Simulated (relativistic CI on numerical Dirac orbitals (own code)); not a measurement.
**Og93+: q coefficients and field-shift factors**

Calculated at this level of theory: Dirac-Coulomb-Breit CI, orbitals from a KLI potential per configuration, derivatives by finite differences, unscaled Slater integrals, QED left out (own radial code, finite nucleus).

Configurations in the expansion (outside the closed core [Ne]): 3s²3p⁶3d⁷, 3s²3p⁵3d⁸, 3s²3p⁴3d⁹, 3s3p⁶3d⁸, 3s²3p⁶3d⁶4s, 3p⁶3d⁹, 3s3p⁵3d⁹, 3s²3p⁶3d⁶4p. Levels of other configurations are missing.

With x = (α/α₀)² − 1 an excitation energy changes as ω = ω₀ + qx; K = 2q/ω₀ is the relative enhancement. Terms are leading LS components, so labels can repeat. The field-shift factor is F = δν/δ⟨r²⟩ for the transition from the lowest level.

Lowest level 3s²3p⁶3d⁷ ⁴F9/2.

```csv
Level,ω₀ (cm⁻¹),q (cm⁻¹),K,F (GHz/fm²)
3s²3p⁶3d⁷ ²P3/2,216778,48610,0.448,11.1
3s²3p⁶3d⁷ ²D5/2,343957,61150,0.356,38.3
3s²3p⁶3d⁷ ⁴F7/2,4953677,5.266e+06,2.13,2250
3s²3p⁶3d⁷ ⁴F9/2,5016895,5.227e+06,2.08,2240
3s²3p⁶3d⁷ ⁴P3/2,5119949,5.298e+06,2.07,2260
3s²3p⁶3d⁷ ²H11/2,5121894,5.197e+06,2.03,2250
3s²3p⁶3d⁷ ⁴P5/2,5153974,5.29e+06,2.05,2260
3s²3p⁶3d⁷ ²P1/2,5158806,5.287e+06,2.05,2250
3s²3p⁶3d⁷ ²F7/2,5273876,5.255e+06,1.99,2260
3s²3p⁶3d⁷ ²F5/2,5329740,5.276e+06,1.98,2270
3s²3p⁶3d⁷ ²D3/2,5632680,5.314e+06,1.89,2310
3s²3p⁶3d⁷ ⁴F5/2,9999951,1.054e+07,2.11,4500
3s²3p⁶3d⁷ ⁴P3/2,10079174,1.056e+07,2.09,4490
```

At this charge energies of transitions that change n are usually good to better than 1 %, and those within a shell (Δn = 0) to a few per cent.
